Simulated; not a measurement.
The same path of AlClH$_{5}$NO$_{2}$ (10 atoms, charge 0, multiplicity 1) was run twice with different band settings. Lost on the way: N7–H10. Made: O2–H10.

Level of theory: RKS PBE-D4/cc-pVDZ.

Relaxed end points:

```xyz
10
Properties=species:S:1:pos:R:3
Al -0.129 0.101 0.428
O -0.472 -0.530 2.035
H 0.042 -1.309 2.310
Cl 1.713 -0.645 -0.478
O -1.448 0.564 -0.639
H -2.014 -0.134 -1.010
N 0.361 2.040 0.825
H 1.330 2.265 0.556
H -0.270 2.656 0.290
H 0.251 2.261 1.826
```

```xyz
10
Properties=species:S:1:pos:R:3
Al 0.079 0.395 0.070
O 0.088 -0.095 2.030
H -0.819 -0.324 2.323
Cl 1.658 -0.697 -0.904
O -1.603 0.126 -0.344
H -1.803 -0.485 -1.074
N 0.439 2.093 0.764
H 1.380 2.485 0.635
H -0.228 2.839 0.525
H 0.175 0.930 2.118
```

Common settings: movable images 9; climbing image yes; optimiser quadratic models (default); start path through a guess of the saddle point; force threshold 0.05 eV/Å; iteration limit 60; end points relaxed.

| run | spring |
| --- | --- |
| 1 | 5.0 eV/Å² |
| 2 | 20.0 eV/Å² |

What does each run give, and how far can it be trusted?

Run 1: converged after 28 iterations, highest image 0.860 eV above the first end. Beside the main top the profile has a ripple of under 15 meV (maxima at images 2, 9), which may be a very shallow well or noise. A vibrational analysis at the climbing image gives one clearly imaginary mode, 430i cm⁻¹: a first-order saddle point.
Run 2: converged after 17 iterations, highest image 0.860 eV above the first end. Beside the main top the profile has a ripple of under 15 meV (maxima at images 2, 9), which may be a very shallow well or noise. Another band between the same ends (9 images) ends at a top of the same energy, where a vibrational analysis finds 1 clearly imaginary mode.
The orbitals stay closed-shell, which can raise the energy where a bond breaks towards radicals; this wasn't checked here.

Wall-clock times: PBE-D4/cc-pVDZ relaxation (2 runs, 10 atoms), 27 to 52 s each; PBE-D4/cc-pVDZ vibrational analysis, 72 s; PBE-D4/cc-pVDZ path search (2 runs, 10 atoms), 5.2 to 7 min each. They ran on 2 threads of Arm Neoverse V2. Launch command: `dft run input.yaml --threads 2 --pin off --max-ram 3072MiB --backend cpu --events-out ev --progress --plain --runs-dir out`. This isn't a like-for-like benchmark. The hosts were shared with other jobs. The program was a development build.
